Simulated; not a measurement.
`[OH][Al]([OH])[SiH3]` + CH₃SH → `C[S][Al]([OH])[SiH3]` + H₂O  (ligand exchange at the Al–O bond)

Computed with an electronic-structure code on PBE0-D4/def2-TZVP structures; ΔE is electronic, products minus reactants. CCSD(T)/CBS adds triple-zeta CCSD(T) − MP2 to the extrapolated MP2 energy (def2 sets, frozen cores). This one scheme is used for every species. Functionals use def2-TZVPP. One conformer a species, not always the lowest.

Problem. Is it downhill or uphill in electronic energy at CCSD(T)/CBS, and by how much? (Estimate.)

Solution. Computed: Uphill: ΔE = +25.7 kJ/mol.

Problem. What do these levels give: PBE-D4, r2SCAN-D4, PBE0-D4, B2PLYP, PBE, r2SCAN, MP2/def2-TZVPP, SCS-MP2/def2-TZVPP, CCSD/def2-TZVPP, CCSD(T)/def2-TZVPP, SCS-MP2/def2-QZVPP, CCSD/CBS(def2)? (Best estimate.)

Solution. The calculation gave: PBE-D4 19.3, r2SCAN-D4 27.2, PBE0-D4 19.5, B2PLYP 37.4, PBE 25.4, r2SCAN 29.0, MP2/def2-TZVPP 28.4, SCS-MP2/def2-TZVPP 34.4, CCSD/def2-TZVPP 33.8, CCSD(T)/def2-TZVPP 29.8, SCS-MP2/def2-QZVPP 32.3, CCSD/CBS(def2) 29.7 kJ/mol.

Largest T1 diagnostic among the species: 0.013.

The D4 term adds −9.7 kJ/mol with B3LYP and −5.6 kJ/mol with PBE0; it sums over pairs of atoms, weighted by their polarisabilities, and B3LYP, whose exchange is more repulsive, gets the larger term. In def2-TZVPP, CCSD(T) changes the Hartree–Fock value by −15.0 kJ/mol (the triples alone add −4.0 kJ/mol) and MP2 changes it by −16.5 kJ/mol.

B3LYP here is the variant with VWN-RPA as its local correlation; programs differ in this.

Wall-clock times of runs on species here (3 to 12 atoms): PBE-D4/def2-TZVPP single point (4 runs), 0.25 to 3.2 s each; r2SCAN-D4/def2-TZVPP single point (4 runs), 0.45 to 7 s each; PBE0-D4/def2-TZVP relaxation (4 runs), 0.8 to 25 s each; CCSD(T)/def2-TZVPP single point (4 runs), 0.3 s to 3.1 min each. They ran on 2 to 4 threads of various Arm Neoverse and Intel Xeon processors (where recorded). Some hosts were shared, so the times are rough. The program was a development build.
